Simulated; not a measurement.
Reaction (redistribution): `C[O][Ti]([OH])([F])[F]` + `[Cl][In]([Cl])[Br]` → `[OH][Ti]([F])([F])[Br]` + `C[O][In]([Cl])[Cl]`

Isolated molecules relaxed with PBE0-D4/def2-TZVP; ΔE leaves out vibrations. CCSD(T)/CBS is the MP2 limit (def2-TZVPP, def2-QZVPP) plus CCSD(T) − MP2 in def2-TZVPP, frozen cores. Functionals use def2-TZVPP. B3LYP here is the variant with VWN-RPA as its local correlation; programs differ in this. def2 core potentials past Kr. For Br, In, Ti outer-core shells are correlated without core-valence functions, which leaves a few kJ/mol of doubt a bond. Scalar relativity is left out up to krypton. One conformer a species, not always the lowest.

`C[O][Ti]([OH])([F])[F]`:

Cartesian coordinates in Å:
```
C -1.759 0.291 -0.385
O -0.417 0.116 -0.057
Ti 1.233 0.134 0.508
O 2.130 -1.253 -0.165
F 2.004 1.640 -0.001
F 1.244 0.046 2.271
H -1.895 1.240 -0.911
H -2.090 -0.525 -1.034
H -2.369 0.294 0.522
H 1.920 -1.983 -0.748
```

`[Cl][In]([Cl])[Br]`:

Cartesian coordinates in Å:
```
Cl -1.026 1.373 1.546
In 0.002 -0.004 0.022
Cl 1.191 -1.811 0.793
Br -0.167 0.442 -2.361
```

`[OH][Ti]([F])([F])[Br]`:

Z-matrix (Å, degrees):
```
Ti
F 1 1.744
F 1 1.744 2 110.3
O 1 1.757 2 109.4 3 -119.8
Br 1 2.349 2 108.4 3 121.0
H 4 0.958 1 140.6 2 -42.6
```

`C[O][In]([Cl])[Cl]`:

```xyz
8

C    -0.746   -1.033    0.550
O     0.535   -0.743    0.032
In    0.998    1.032   -0.649
Cl   -0.559    2.723   -0.434
Cl    3.051    1.414   -1.592
H    -0.627   -1.702    1.408
H    -1.357   -1.545   -0.202
H    -1.296   -0.147    0.887
```

```json
{"level": "r2SCAN-D4", "ΔE (kJ/mol)": "95.5"}
{"level": "B2PLYP", "ΔE (kJ/mol)": "99.2"}
{"level": "B3LYP", "ΔE (kJ/mol)": "104.4"}
{"level": "HF/def2-TZVPP", "ΔE (kJ/mol)": "124.2"}
{"level": "CCSD(T)/def2-TZVPP", "ΔE (kJ/mol)": "99.4"}
{"level": "MP2/def2-QZVPP", "ΔE (kJ/mol)": "95.7"}
{"level": "SCS-MP2/def2-QZVPP", "ΔE (kJ/mol)": "98.2"}
{"level": "MP2/CBS(def2)", "ΔE (kJ/mol)": "95.9"}
```

What does CCSD(T)/CBS give? (Best estimate.)

The program gave: +98.5 kJ/mol. The listed levels differ from it by -3.0, 0.7, 5.9, 25.7, 0.9, -2.8, -0.3, -2.6 kJ/mol.

Largest T1 diagnostic among the species: 0.023, so the coupled-cluster value is less sure than usual.

In def2-TZVPP, CCSD(T) changes the Hartree–Fock value by −24.7 kJ/mol (the triples alone add −6.6 kJ/mol) and MP2 changes it by −27.3 kJ/mol. From PBE to PBE0 (25 % exact exchange), in def2-TZVPP and without D4, ΔE moves by +8.8 kJ/mol.

CCSD(T)/CBS has its own doubt, a few kJ/mol and more with outer-core shells, so smaller differences from it don't rank the levels.

Wall-clock times of runs on species here (4 to 10 atoms): PBE0-D4/def2-TZVPP single point (4 runs), 1.9 to 3.7 s each on 2 to 4 threads, plus one NVIDIA H100 GPU for one of the runs; MP2/def2-QZVPP single point (4 runs), 3.9 to 18 s each on 2 to 4 threads, plus one NVIDIA H100 GPU for one of the runs; PBE0-D4/def2-TZVP relaxation (4 runs), 19 to 40 s each on 2 to 4 threads, plus one NVIDIA H100 GPU for one of the runs; CCSD(T)/def2-TZVPP single point (4 runs), 4.8 s to 3.3 min each on 2 to 4 threads, plus one NVIDIA H100 GPU for one of the runs. They ran on various AMD EPYC, Arm Neoverse and Intel Xeon processors (where recorded). Some hosts and some GPUs were shared, so the times are rough. The program was a development build.
